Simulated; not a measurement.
Reactions of AlH₈NOSi₂, SMILES `O[SiH2]N[SiH2][AlH2]`.

Computed with an electronic-structure code on PBE0-D4/def2-TZVP structures; ΔE is electronic, products minus reactants. CBS: MP2 limit from def2 TZ/QZ plus the TZ coupled-cluster correction, frozen cores. This one scheme is used for every species. For Ge, Se outer-core shells are correlated without core-valence functions, which leaves a few kJ/mol of doubt a bond. Scalar relativity is left out up to krypton. Each species was taken in one conformer, which may not be the lowest. Close contacts that the SMILES don't draw, and that count in the energies: S···Al 2.54 Å in `[AlH2][O]CS`.

(1) Order these by ΔE at CCSD(T)/CBS, lowest first. (An estimate is asked.)
A. `O[SiH2]N[SiH2][AlH2]` + `N[SiH3]` → `O[SiH2]N[SiH3]` + `N[SiH2][AlH2]`
B. `O[SiH2]N[SiH2][AlH2]` + H–F → `O[SiH2]F` + `N[SiH2][AlH2]`
C. `O[SiH2]N[SiH2][AlH2]` + `C[SeH]` → `C[Se][SiH2]O` + `N[SiH2][AlH2]`
D. `O[SiH2]N[SiH2][AlH2]` + `CCN` → `CC[NH][AlH2]` + `O[SiH2]N[SiH3]`
E. `O[SiH2]N[SiH2][AlH2]` + `N[SiH2][GeH3]` → `[AlH2][NH][SiH2][GeH3]` + `O[SiH2]N[SiH3]`
F. `O[SiH2]N[SiH2][AlH2]` + `OCS` → `[AlH2][O]CS` + `O[SiH2]N[SiH3]`
G. `O[SiH2]N[SiH2][AlH2]` + `C=[CH][AlH2]` → `C=[C]([AlH2])[SiH2]O` + `N[SiH2][AlH2]`
H. `O[SiH2]N[SiH2][AlH2]` + `N=C=O` → `O=C=[N][AlH2]` + `O[SiH2]N[SiH3]`

Largest T1 diagnostic: 0.018, for `N=C=O`.

## Answers

(1) F (-173.4 kJ/mol), H (-158.0 kJ/mol), E (-119.4 kJ/mol), D (-108.7 kJ/mol), B (-75.2 kJ/mol), A (-0.6 kJ/mol), C (+10.9 kJ/mol), G (+64.3 kJ/mol).

Wall-clock times of runs on species here (2 to 13 atoms): PBE0-D4/def2-TZVP relaxation (18 runs), 0.76 s to 2.8 min each; PBE0-D4/def2-TZVP vibrational analysis (15 runs), 1.2 s to 3.9 min each. They ran on 2 to 4 threads of various AMD EPYC, Arm Neoverse and Intel Xeon processors (where recorded). Some hosts were shared, and the program was a development build.
